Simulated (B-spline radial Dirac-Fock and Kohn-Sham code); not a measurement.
## X-ray scattering factor of Md⁵⁶⁺

System: the Md⁵⁶⁺ ion, configuration [Kr] 4d9.

Method: configuration-average Dirac-Fock orbitals. Computed with an atomic code on a B-spline grid. f₀ is the Fourier transform of the spherical electron density, S the Waller-Hartree incoherent function, and s = sin θ/λ.

```
s (Å⁻¹)      f₀       S
      0  45.000   0.000
   0.08  44.915   0.071
    0.1  44.867   0.110
   0.12  44.809   0.158
   0.15  44.702   0.247
   0.19  44.524   0.394
   0.23  44.305   0.574
   0.28  43.976   0.842
   0.34  43.503   1.224
   0.41  42.849   1.746
    0.5  41.860   2.521
   0.61  40.453   3.596
   0.75  38.412   5.101
   0.91  35.846   6.915
   1.12  32.323   9.303
   1.36  28.403  11.904
   1.66  24.086  14.901
   2.03  19.986  18.244
   2.48  16.663  21.810
   3.02  14.113  25.275
   3.69  11.685  28.470
   4.51   9.067  31.358
    5.5   6.753  34.035
```

f₀ starts at the number of electrons, 45, and has fallen to half at s ≈ 1.80 Å⁻¹. The sum of ⟨r²⟩ over the electrons is 1.805 bohr².
